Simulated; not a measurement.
Question: Isoelectronic series with 17 electrons, each ion in its NIST ground configuration. All-electron calculation, Dirac Kohn-Sham, LDA (Slater exchange, Perdew-Wang correlation), spin-unpolarised, spherical densities, finite nucleus; open shells fill j = l - 1/2 first; Fermi nuclear charge, rms radius of each element as measured or else 0.836 A^(1/3) + 0.57 fm. Program: a radial shooting solver on a logarithmic mesh with Libxc functionals. Total energies (hartree) and orbital eigenvalues (eV):

| ion | configuration | E (hartree) | 3p3/2 | 3p1/2 | 3s1/2 | 2p3/2 |
|---|---|---|---|---|---|---|
| Lu54+ | [Ne] 3s2 3p5 | -11605.8662 | -5233.738 | -5526.649 | -5692.920 | -12951.78 |
| Tl64+ | [Ne] 3s2 3p5 | -15632.5395 | -7225.551 | -7778.242 | -7983.437 | -17571.66 |
| Rn69+ | [Ne] 3s2 3p5 | -17941.2643 | -8348.696 | -9090.794 | -9317.219 | -20156.64 |
| Pa74+ | [Ne] 3s2 3p5 | -20471.2892 | -9558.663 | -10543.66 | -10792.72 | -22927.76 |
| Cm79+ | [Ne] 3s2 3p5 | -23244.9568 | -10857.12 | -12152.51 | -12424.85 | -25887.28 |
| Md84+ | [Ne] 3s2 3p5 | -26292.0997 | -12245.84 | -13937.51 | -14233.05 | -29037.45 |
| Sg89+ | [Ne] 3s2 3p5 | -29650.1353 | -13726.69 | -15925.07 | -16241.58 | -32380.58 |

Estimate the row of Os59+ ([Ne] 3s2 3p5).

Answer: E (hartree) -13525.6775; 3p3/2 -6187.706; 3p1/2 -6593.534; 3s1/2 -6778.644; 2p3/2 -15170.71.

Run times: 8 timed runs behind this took 0.07 s of wall time each, on one thread (processor not recorded).
